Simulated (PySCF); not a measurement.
Compound: In(NHMe2)H3, C2H10InN.
Bonds: In1–N2, N2–C3, N2–C4. Hydrogens: H12, H13, H14 on In1; H5 on N2; H6, H7, H8 on C3; H9, H10, H11 on C4.

Computed by this run: PBE0-D3(BJ)/def2-SVP geometry optimisation, gas phase, def2 core potentials past Kr in PySCF 2.14.0; density fitting, grid level 1; the optimiser is geomeTRIC in internal coordinates, started from a GFN2-xTB structure with every atom displaced at random (about 0.03 Å).

Step 0: E = -8892.4025 eV
```
atom  x, y, z in Å  |  force x, y, z in eV/Å
In1     0.2107    0.2139   -1.9442   -1.412   1.628  -0.769
N2      0.1722    0.3317    0.3550    2.625   0.120  -0.818
C3      0.8867   -0.8028    0.8313    3.860   1.094   1.129
C4     -1.0808    0.3577    0.8471   -6.979  -0.375   2.424
H5      0.6399    1.1779    0.6486    0.497   0.351  -0.160
H6      1.9543   -0.7290    0.4622   -0.866  -0.191   0.106
H7      0.5140   -1.7158    0.4792   -1.056  -1.635  -0.618
H8      1.0197   -0.8152    1.9374   -0.526  -0.113  -0.195
H9     -1.2297    0.3823    2.0108    0.736  -0.103  -1.553
H10    -1.7088    1.2162    0.4890    0.671  -0.324   0.011
H11    -1.7128   -0.5531    0.5165    1.058   1.036   0.344
H12     1.8340    0.2765   -2.2264    1.210   0.001  -0.123
H13    -0.7694    1.7690   -2.2576    0.550  -0.730   0.210
H14    -0.7495   -1.1531   -2.1055   -0.368  -0.760   0.014
```

Task: Estimate the geometry and energy of step 1. (The exact step hangs on the optimiser's Hessian estimate; all steps are aligned on step 0, rigid shifts and turns removed.)

Result: E = -8893.1154 eV, largest force 1.421 eV/Å
```
atom  x, y, z in Å  |  force x, y, z in eV/Å
In1     0.1854    0.2616   -2.0134   -0.071   0.005  -0.117
N2      0.1682    0.3314    0.3769    0.824  -0.053  -0.345
C3      0.9551   -0.8041    0.8495    0.220  -0.017   0.277
C4     -1.1716    0.3655    0.8821   -1.261  -0.034   0.656
H5      0.6560    1.1880    0.6434   -0.086   0.012  -0.121
H6      1.9893   -0.7612    0.4695   -0.191   0.120  -0.151
H7      0.5055   -1.7388    0.4877   -0.048  -0.033   0.054
H8      1.0286   -0.8293    1.9527   -0.172  -0.092   0.006
H9     -1.2365    0.3878    1.9904    0.215   0.006  -0.081
H10    -1.7448    1.2314    0.5139    0.311   0.056  -0.128
H11    -1.7521   -0.5168    0.5669    0.254  -0.083  -0.142
H12     1.9194    0.3279   -2.2776   -0.165  -0.101   0.074
H13    -0.7399    1.7104   -2.2435   -0.042   0.213  -0.029
H14    -0.7820   -1.1975   -2.1552    0.213  -0.001   0.047
```

The energy changes by -0.7129 eV. The first-order estimate −F·Δx gives -1.3883 eV and the mean of the old and new forces, exact on a quadratic surface, -0.7271 eV. The step makes an angle of 54° with the force vector and moves no atom by more than 0.112 Å.

The cost below is that of the whole optimisation. On an Arm Neoverse V1 with one thread, on a shared host, this took 52 s of wall time and 0.48 GiB of memory at its peak.
